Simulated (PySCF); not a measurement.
CH2I, charge +1, singlet, at a GFN2-xTB geometry (a state made from the parent by changing its charge) (core potentials on I); DF-B3LYP/def2-QZVP (PySCF).

The PySCF input:
```python
from pyscf import gto, scf, dft

mol = gto.M(
    atom='''
C    -1.700271   -0.019340   -0.013370
I     0.277372    0.003155    0.002181
H    -2.260058    0.918110   -0.044799
H    -2.239016   -0.969285    0.009421
''',
    basis='def2-qzvp',
    ecp={'I': 'def2-qzvp'},
    charge=1,
    spin=0,
    verbose=4,
)

mf = dft.RKS(mol)
mf.xc = 'b3lyp'
mf = mf.density_fit(auxbasis='def2-universal-jkfit')
mf.kernel()
mf.analyze()
```

The log (banner, timings and long lists left out):

```
PySCF version 2.14.0

[INPUT] verbose = 4
[INPUT] num. atoms = 4
[INPUT] num. electrons = 32
[INPUT] charge = 1
[INPUT] spin (= nelec alpha-beta = 2S) = 0
[INPUT] symmetry False subgroup None
[INPUT] Mole.unit = angstrom
[INPUT] Symbol           X                Y                Z      unit          X                Y                Z       unit  Magmom
[INPUT]  1 C     -1.700271000000  -0.019340000000  -0.013370000000 AA   -3.213046527540  -0.036547303249  -0.025265638285 Bohr   0.0
[INPUT]  2 I      0.277372000000   0.003155000000   0.002181000000 AA    0.524157114623   0.005962085923   0.004121492678 Bohr   0.0
[INPUT]  3 H     -2.260058000000   0.918110000000  -0.044799000000 AA   -4.270890645632   1.734976452224  -0.084657840654 Bohr   0.0
[INPUT]  4 H     -2.239016000000  -0.969285000000   0.009421000000 AA   -4.231127028519  -1.831683186649   0.017803109820 Bohr   0.0

nuclear repulsion = 56.0345211108435
number of shells = 59
number of NR pGTOs = 294
number of NR cGTOs = 199
basis = def2-qzvp
ecp = {'I': 'def2-qzvp'}

******** <class 'pyscf.df.df_jk.DFRKS'> ********
method = DFRKS
initial guess = minao
damping factor = 0
level_shift factor = 0
DIIS = <class 'pyscf.scf.diis.CDIIS'>
diis_start_cycle = 1
diis_space = 8
diis_damp = 0
SCF conv_tol = 1e-09
SCF conv_tol_grad = None
SCF max_cycles = 50
direct_scf = False
XC library pyscf.dft.libxc version 7.1.2
    S. Lehtola, C. Steigemann, M. J. T. Oliveira, and M. A. L. Marques,  SoftwareX 7, 1–5 (2018)
XC functionals = b3lyp
    P. J. Stephens, F. J. Devlin, C. F. Chabalowski, and M. J. Frisch,  J. Phys. Chem. 98, 11623 (1994)
radial grids:
    Treutler-Ahlrichs [JCP 102, 346 (1995); DOI:10.1063/1.469408] (M4) radial grids

becke partition: Becke, JCP 88, 2547 (1988); DOI:10.1063/1.454033
pruning grids: <function nwchem_prune>
grids dens level: 3
symmetrized grids: False
atomic radii adjust function: <function treutler_atomic_radii_adjust>
small_rho_cutoff = 0
Set gradient conv threshold to 3.16228e-05
Initial guess from minao.
tot grids = 55696
******** <class 'pyscf.df.df.DF'> ********
auxbasis = def2-universal-jkfit
init E= -289.765896653008
  HOMO = -0.788179635392495  LUMO = -0.622648520078471  gap/eV = 4.50433
cycle= 1 E= -334.420529377469  delta_E= -44.7  |g|= 4.12  |ddm|= 32.1
  HOMO = -0.331023958523803  LUMO = -0.303068425799815  gap/eV = 0.76071
cycle= 2 E= -330.16315788495  delta_E= 4.26  |g|= 5.32  |ddm|= 8.59
  HOMO = -0.447717390841346  LUMO = -0.235768724698876  gap/eV = 5.76742
cycle= 3 E= -335.993221405348  delta_E= -5.83  |g|= 1.47  |ddm|=  7.2
  HOMO = -0.493904154924586  LUMO = -0.462676817339679  gap/eV = 0.84974
cycle= 4 E= -335.962130647777  delta_E= 0.0311  |g|= 1.73  |ddm|= 1.95
  HOMO = -0.495977687703684  LUMO = -0.412973578725811  gap/eV = 2.25866
cycle= 5 E= -336.715083133012  delta_E= -0.753  |g|= 0.36  |ddm|= 0.825
  HOMO = -0.53243440443638  LUMO = -0.399964115042385  gap/eV = 3.60470
cycle= 6 E= -336.757221855732  delta_E= -0.0421  |g|= 0.0846  |ddm|= 0.36
  HOMO = -0.518073533453473  LUMO = -0.395421066396807  gap/eV = 3.33754
cycle= 7 E= -336.759547988661  delta_E= -0.00233  |g|= 0.0259  |ddm|= 0.0964
  HOMO = -0.518713476508934  LUMO = -0.393940938722166  gap/eV = 3.39523
cycle= 8 E= -336.759690253468  delta_E= -0.000142  |g|= 0.00678  |ddm|= 0.0189
  HOMO = -0.519430888420271  LUMO = -0.394854408190346  gap/eV = 3.38990
cycle= 9 E= -336.759697793193  delta_E= -7.54e-06  |g|= 0.00338  |ddm|= 0.0047
  HOMO = -0.519220721279023  LUMO = -0.394851507574165  gap/eV = 3.38426
cycle= 10 E= -336.759700792169  delta_E= -3e-06  |g|= 0.00122  |ddm|= 0.00178
  HOMO = -0.519158157336848  LUMO = -0.394894655273418  gap/eV = 3.38138
cycle= 11 E= -336.759701280766  delta_E= -4.89e-07  |g|= 0.000108  |ddm|= 0.000864
  HOMO = -0.519154223871784  LUMO = -0.39490031987757  gap/eV = 3.38112
cycle= 12 E= -336.759701284027  delta_E= -3.26e-09  |g|= 1.41e-05  |ddm|= 8.37e-05
  HOMO = -0.519154064187864  LUMO = -0.394898735473564  gap/eV = 3.38116
cycle= 13 E= -336.759701284076  delta_E= -4.94e-11  |g|= 9.7e-07  |ddm|= 8.97e-06
  HOMO = -0.519154305751876  LUMO = -0.394898585903315  gap/eV = 3.38117
Extra cycle  E= -336.759701284074  delta_E= 2.1e-12  |g|= 2.5e-06  |ddm|= 2.66e-06
converged SCF energy = -336.759701284074
**** SCF Summaries ****
Total Energy =                        -336.759701284074140
Nuclear Repulsion Energy =              56.034521110843514
One-electron Energy =                 -672.431156795158472
Two-electron Energy =                  279.636934400240818
Two-electron Coulomb Energy =          307.777486829252496
DFT Exchange-Correlation Energy =      -28.140552429011674
HOMO-LUMO gap [eV] =                     3.381170357992169
**** MO energy ****
MO #1   energy= -10.5419567039515  occ= 2
MO #2   energy= -7.13377148685179  occ= 2
MO #3   energy= -5.15593851764423  occ= 2
MO #4   energy= -5.15305781928472  occ= 2
MO #5   energy= -5.14226342716279  occ= 2
MO #6   energy= -2.207243027163    occ= 2
MO #7   energy= -2.20573908281804  occ= 2
MO #8   energy= -2.19689540093181  occ= 2
MO #9   energy= -2.19414822663459  occ= 2
MO #10  energy= -2.19204139890336  occ= 2
MO #11  energy= -1.0360856203458   occ= 2
MO #12  energy= -0.893361376263757 occ= 2
MO #13  energy= -0.721059929745236 occ= 2
MO #14  energy= -0.659827190152466 occ= 2
MO #15  energy= -0.567988330592142 occ= 2
MO #16  energy= -0.519154305751876 occ= 2
MO #17  energy= -0.394898585903315 occ= 0
MO #18  energy= -0.264083221542199 occ= 0
MO #19  energy= -0.152969775579045 occ= 0
MO #20  energy= -0.116542393498635 occ= 0
MO #21  energy= -0.105767386003086 occ= 0
MO #22  energy= -0.0768255136300774 occ= 0
MO #23  energy= -0.0676102038060135 occ= 0
MO #24  energy= -0.0627164393012321 occ= 0

WARN: System has nonzero charge 1; the dipole moment is origin-dependent.
Location of origin: [0. 0. 0.]

Dipole moment(X, Y, Z, Debye): -3.28538, -0.03737, -0.02584
```
